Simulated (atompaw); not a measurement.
## PBE PAW (atompaw) dataset for cobalt, scalar-relativistic all-electron reference.

```
Element                 : Co
Generator               : atompaw 4.2.0.5
Type                    : PAW
Functional              : PBE
Relativity              : scalar-relativistic
Frozen core             : [Ne]
Valence charge          : 17
Reference configuration : 3s2 3p6 3d7 4s2 4p0
Partial waves           : 3s (bound): rc 1.20 bohr; 4s (bound): rc 1.45 bohr; 3p (bound): rc 1.20 bohr; 4p (bound, empty): rc 1.25 bohr; 3d (bound): rc 1.45 bohr; 3d channel at 0.45 Ry: rc 1.45 bohr
Local potential         : troulliermartins scheme with l = 3 at 0 Ry, radius 1.20 bohr
Core correction         : smooth core density matched at 1.40 bohr
Augmentation charge     : besselshape compensation charge, radius 1.10 bohr; PAW radius 1.45 bohr; waves and projectors: custom polynom gramschmidtortho
```

Task: Does the generator finish with these settings?

Result: Yes, a potential is produced.

Task: Estimate the cutoffs (Ry, on a coarse ladder) from which the occupation-weighted sum of valence levels, in a spherical-Bessel basis at the reference potential, stays within 10 and 1 mRy of its value at 400 Ry.

Result: 80 Ry and 140 Ry.

Task: Does the potential have ghost states?

Result: No extra level below or beside the all-electron valence levels (s, p, d, f tested).

Task: Is the overlap operator S = 1 + Σ q|β⟩⟨β| positive definite (Bessel basis up to 400 Ry)?

Result: Yes: its lowest eigenvalue is 0.72 (s channel).

The atompaw run behind this needed 8.3 s of wall time on one thread (processor not recorded).
